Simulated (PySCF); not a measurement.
# How methods differ on the ionisation energy of Am(81+)

Am(81+) [Ne] 3s2 3p2 (3P) → Am(82+) [Ne] 3s2 3p1 (2P), as a difference of total energies. Calculation: PySCF 2.14, in an uncontracted even-tempered set (16 s from 30 bohr⁻², ratio 2.5; 13 p from 38 bohr⁻², ratio 2.5; 4 d from 140 bohr⁻², ratio 2.7; 4 f from 220 bohr⁻², ratio 2.7); the spin-free X2C one-electron Hamiltonian (Gaussian nucleus). Correlated levels: outer shells: 1s2 frozen; virtual orbitals above 40 to 60 times the deepest correlated orbital energy dropped. The calculations carry no spin-orbit coupling.

```csv
method,ionisation energy (eV)
UHF,11554.3
LDA,11554.2
PBE,11556.5
PBE0,11556.3
r2SCAN,11557.6
r2SCAN0,11557.1
M06-2X,11557.0
MP2 (outer shells),11555.2
SCS-MP2 (outer shells),11555.0
```

Spin-orbit coupling is strong in these open shells (close to jj coupling). The scalar numbers leave it out and a first-order estimate fails, so it can dominate the gap to the real levels.

Breit and QED terms and the two-electron picture change are absent.

For comparison: 12400 ± 160 eV (theoretical estimate listed by NIST; NIST Atomic Spectra Database, ionization energies).
